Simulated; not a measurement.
Problem. Isoelectronic series with 5 electrons, all held in the configuration [He] 2s2 2p1, which need not be the ground one along the series. All-electron calculation, scalar-relativistic Kohn-Sham, PBEsol, spin-unpolarised, spherical densities, finite nucleus; Fermi nuclear charge, rms radius of each element as measured or else 0.836 A^(1/3) + 0.57 fm. Program: a radial shooting solver on a logarithmic mesh with Libxc functionals. Total energies (hartree) and mean radii <r> (bohr):

ion     E (hartree)       2p       2s        1s
B         -24.46973    2.302    1.959    0.3303
Al8+     -203.74931   0.4745   0.5361    0.1197
Sc16+    -561.43528   0.2682   0.3106   0.07267
Cu24+   -1101.35834   0.1866   0.2176   0.05189
Rb32+   -1829.53306   0.1427   0.1665   0.04013
Rh40+   -2754.45785   0.1151   0.1340   0.03250
I48+    -3887.62614  0.09611   0.1114   0.02713
Pm56+    -5244.2940  0.08222  0.09455   0.02310
Tm64+    -6844.5848  0.07157  0.08149   0.01995
Ir72+    -8715.3120  0.06312  0.07096   0.01739
At80+   -10892.5795  0.05623  0.06219   0.01525
Np88+   -13425.6348  0.05049  0.05469   0.01340
Mt104+  -19870.7780  0.04142  0.04225   0.01031
Ts112+  -24036.8892  0.03776  0.03687  0.008944

Estimate the row of Md96+.

Solution. E (hartree) -16384.5453; 2p 0.04562; 2s 0.04813; 1s 0.01178.

Timing: 15 timed runs behind this needed 0.05 to 0.06 s of wall time each (median 0.05 s), on one thread (processor not recorded).
